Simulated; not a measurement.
The osmium ion Os4+, 72 electrons, occupied as [Xe] 4f14 5d3 6d1 (not the ground configuration). Method: Dirac Kohn-Sham, LDA (Slater exchange, Perdew-Wang correlation), spin-unpolarised, spherical densities, point nucleus; open shells fill j = l - 1/2 first; computed with a radial shooting solver on a logarithmic mesh with Libxc functionals.

Unscreened Slater integrals over Kohn-Sham orbitals (eV). Large and small components are both included. Empty in this configuration: 5d5/2.

| integral | value |
|---|---|
| F0(6d3/2,6d3/2) | 6.9088 |
| F2(6d3/2,6d3/2) | 3.7530 |
| F0(6d3/2,5d3/2) | 8.6602 |
| F2(6d3/2,5d3/2) | 2.4212 |
| G0(6d3/2,5d3/2) | 0.57870 |
| G2(6d3/2,5d3/2) | 0.77188 |
| F0(6d3/2,5p3/2) | 8.9297 |
| F2(6d3/2,5p3/2) | 2.0558 |
| G1(6d3/2,5p3/2) | 1.0755 |
| G3(6d3/2,5p3/2) | 0.79234 |
| F0(6d3/2,4f7/2) | 9.4460 |
| F2(6d3/2,4f7/2) | 1.0640 |
| G3(6d3/2,4f7/2) | 0.30943 |
| G5(6d3/2,4f7/2) | 0.25291 |
| F0(6d3/2,5d5/2) | 8.6301 |
| F2(6d3/2,5d5/2) | 2.4634 |
| G2(6d3/2,5d5/2) | 0.76972 |
| G4(6d3/2,5d5/2) | 0.65295 |
| F0(5d3/2,5d3/2) | 16.616 |
| F2(5d3/2,5d3/2) | 8.8115 |
| F0(5d3/2,5p3/2) | 18.369 |
| F2(5d3/2,5p3/2) | 9.4362 |
| G1(5d3/2,5p3/2) | 11.640 |
| G3(5d3/2,5p3/2) | 7.2505 |
| F0(5d3/2,4f7/2) | 21.126 |
| F2(5d3/2,4f7/2) | 5.3404 |
| G3(5d3/2,4f7/2) | 1.7842 |
| G5(5d3/2,4f7/2) | 1.4125 |
| F0(5d3/2,5d5/2) | 16.417 |
| F2(5d3/2,5d5/2) | 8.7051 |
| G2(5d3/2,5d5/2) | 8.6958 |
| G4(5d3/2,5d5/2) | 5.8262 |
| F0(5p3/2,5p3/2) | 20.972 |
| F2(5p3/2,5p3/2) | 11.352 |
| F0(5p3/2,4f7/2) | 25.727 |
| F2(5p3/2,4f7/2) | 8.0765 |
| G2(5p3/2,4f7/2) | 3.2472 |
| G4(5p3/2,4f7/2) | 2.7049 |
| F0(5p3/2,5d5/2) | 18.085 |
| F2(5p3/2,5d5/2) | 9.1987 |
| G1(5p3/2,5d5/2) | 11.196 |
| G3(5p3/2,5d5/2) | 6.9758 |
| F0(4f7/2,4f7/2) | 44.762 |
| F2(4f7/2,4f7/2) | 21.913 |
| F4(4f7/2,4f7/2) | 13.882 |
| F6(4f7/2,4f7/2) | 10.026 |
| F0(4f7/2,5d5/2) | 20.678 |
| F2(4f7/2,5d5/2) | 5.0984 |
| F4(4f7/2,5d5/2) | 2.4317 |
| G1(4f7/2,5d5/2) | 1.8099 |
| G3(4f7/2,5d5/2) | 1.6698 |
| G5(4f7/2,5d5/2) | 1.3265 |
| F0(5d5/2,5d5/2) | 16.227 |
| F2(5d5/2,5d5/2) | 8.6128 |
| F4(5d5/2,5d5/2) | 5.7705 |

Cost: the calculation behind this took 0.21 s on one thread (processor not recorded).
